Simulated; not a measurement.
Values are calculated unless marked as measured or tabulated.
Question: The table gives one normalised radial function P(r) = r R(r) (large component) of Ac76+ in [Ne] 3s2 3p1 (r in bohr). Code: a radial shooting solver on a logarithmic mesh with Libxc functionals. Model: Dirac Kohn-Sham, PBE, spin-unpolarised, spherical densities, finite nucleus; open shells are shared between the two j in proportion to 2j + 1; Fermi nuclear charge, rms radius 5.6697 fm.

| r | P |
|---|---|
| 0.001071 | 0.5809 |
| 0.001329 | 0.6656 |
| 0.00165 | 0.7570 |
| 0.002048 | 0.8527 |
| 0.002541 | 0.9490 |
| 0.003129 | 1.0364 |
| 0.003883 | 1.1129 |
| 0.004819 | 1.1625 |
| 0.005981 | 1.1687 |
| 0.007423 | 1.1110 |
| 0.00914 | 0.9738 |
| 0.01134 | 0.7255 |
| 0.01408 | 0.3558 |
| 0.01747 | -0.1310 |
| 0.02151 | -0.6766 |
| 0.0267 | -1.2434 |
| 0.03314 | -1.6779 |
| 0.04113 | -1.8071 |
| 0.05104 | -1.4678 |
| 0.06284 | -0.6354 |
| 0.07799 | 0.6320 |
| 0.0968 | 1.9549 |
| 0.1201 | 2.8432 |
| 0.1491 | 2.9377 |
| 0.1836 | 2.3136 |
| 0.2278 | 1.3514 |
| 0.2828 | 0.5653 |
| 0.3509 | 0.1591 |
| 0.4356 | 0.0277 |

Which n and l does it have? It may be an empty orbital.

Answer: n = 3, l = 0: the number of nodes gives n - l - 1 = 2, the rise at small r points to l (this Dirac orbital starts outside the nucleus as r^gamma with gamma = sqrt((l + 1)^2 - (Z/c)^2) = 0.76; the j = 1/2 orbital of l + 1 starts with the same power, but with a smaller coefficient, and then steepens), and the extent must fit the shell. The curve is that of 3s1/2. 3s1/2: eigenvalue -10832.8 eV, 2 radial nodes at r = 0.0166, 0.0704 bohr, <r> = 0.143 bohr, 90 % of the charge inside 0.210 bohr.

The run behind this took 0.05 s of wall time on one thread (processor not recorded).
